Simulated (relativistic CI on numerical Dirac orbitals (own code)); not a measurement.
Sensitivity of the levels of Mt²⁵⁺ to α and to the nuclear radius

Method of calculation: Dirac-Coulomb-Breit CI, orbitals from a KLI potential per configuration, derivatives by finite differences, unscaled Slater integrals, QED left out (own radial code, finite nucleus).

Configurations in the expansion (outside the closed core [Xe] 4f14 5d10): 5f4.6s2, 5f6, 5f5.6s, 5f3.6s2.7s, 5f2.6s2.7s2. The list is cut by size and lacks configurations that can hold low levels.

With x = (α/α₀)² − 1 an excitation energy changes as ω = ω₀ + qx; K = 2q/ω₀ is the relative enhancement. Terms are leading LS components, so labels can repeat. The field-shift factor is F = δν/δ⟨r²⟩ for the transition from the lowest level.

Lowest level 5f4.6s2 5I_4.

| Level | ω₀ (cm⁻¹) | q (cm⁻¹) | F (GHz/fm²) |
| --- | --- | --- | --- |
| 5f4.6s2 3F_2 | 22927.3 | -3644 | -4.11 |
| 5f4.6s2 5I_5 | 37831.8 | 40730 | 26 |
| 5f5.6s 7H°_2 | 46946.0 | 1.211e+06 | -7510 |
| 5f4.6s2 5I_4 | 52807.8 | 34680 | 24.2 |
| 5f4.6s2 5F_1 | 55525.7 | 37850 | 27.6 |
| 5f4.6s2 5I_6 | 55621.6 | 45130 | 33.1 |
| 5f5.6s 7H°_3 | 57091.2 | 1.216e+06 | -7530 |
| 5f4.6s2 3K_7 | 61625.5 | 40120 | 34.4 |
| 5f4.6s2 3G_3 | 62316.5 | 39130 | 20.2 |
| 5f4.6s2 5G_2 | 63584.8 | 38150 | 23.7 |
| 5f4.6s2 3P_0 | 64167.4 | 86000 | -477 |
| 5f4.6s2 3M_8 | 65424.9 | 37620 | 32.5 |
| 5f4.6s2 5G_3 | 66033.2 | 40320 | 13.5 |

At this charge transitions that keep the count of f electrons are usually good to a few per cent. Terms inside the open d or f shell come out 10 to 20 % too wide with unscaled integrals. Levels that differ in their count of f electrons can be misplaced by several ten thousand cm⁻¹, since the correlation energy of f electrons is missing or only estimated; rates across such gaps can be off by orders of magnitude.

Problem. Which transition from the lowest level has the largest |K|?

Solution. 5f5.6s 7H°_2 at 46946.0 cm⁻¹, K = 51.6.
